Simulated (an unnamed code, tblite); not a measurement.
Removing and adding an electron: W(SMe2)(CO)5 (C₇H₆O₅SW). Total charge 0; singlet. Geometry: PBE-D4/def2-SVP. The unnamed code, gas phase; energy differences of separate SCF runs; the oxidised species was run as a doublet alone; the reduced species was run as a doublet alone.

```xyz
20

W    -0.775    0.832   -0.531
S     0.298   -1.487   -0.041
C     0.252   -1.730    1.768
C     2.101   -1.305   -0.262
H     0.693   -0.859    2.290
H     0.794   -2.660    2.028
H    -0.812   -1.830    2.051
H     2.481   -0.446    0.325
H     2.605   -2.242    0.041
H     2.275   -1.121   -1.338
C    -1.605    2.619   -0.908
O    -2.080    3.663   -1.119
C    -2.044   -0.052   -1.904
O    -2.763   -0.533   -2.678
C     0.506    1.675    0.839
O     1.241    2.132    1.618
C     0.597    1.162   -2.034
O     1.368    1.351   -2.884
C    -2.171    0.506    0.952
O    -2.961    0.325    1.785
```

In the def2 sets W takes a core potential; there is no spin–orbit coupling. The xTB rows come from tblite.

| level | −HOMO (eV) | vertical IE (eV) | −LUMO (eV) | vertical EA (eV) | HOMO–LUMO gap (eV) | IE − EA (eV) | remarks |
| --- | --- | --- | --- | --- | --- | --- | --- |
| GFN1-xTB | 11.76 | 14.19 | 9.01 | 6.52 | 2.75 | 7.67 | – |
| GFN2-xTB | 10.02 | 12.42 | 7.79 | 5.33 | 2.23 | 7.09 | – |
| PBE-D4/def2-SVP | 5.43 | 7.86 | 2.68 | 0.48 | 2.75 | 7.38 | HOMO above zero (-1 doublet) |
| PBE0-D4/def2-SVP | 6.34 | 7.88 | 1.98 | 0.47 | 4.36 | 7.41 | HOMO above zero (-1 doublet) |

   A HOMO above zero means that the electron is unbound at that level or that self-interaction error raises the level; the energy of removing that electron tells which. Raw xTB energy differences between charge states are shifted by several eV; the methods need an empirical correction for them. Sets without diffuse functions give affinities that are too small.

Wall time of the runs with 20 atoms in the input: PBE-D4/def2-SVP single point in the unnamed code (3 runs), 7 to 37 s each on 4 threads; PBE0-D4/def2-SVP single point in the unnamed code (3 runs), 14 to 41 s each on 4 threads. They ran on Arm Neoverse V2. The times give a sense of scale, and aren't a controlled comparison. The hosts were shared with other jobs. The unnamed code was a development build.
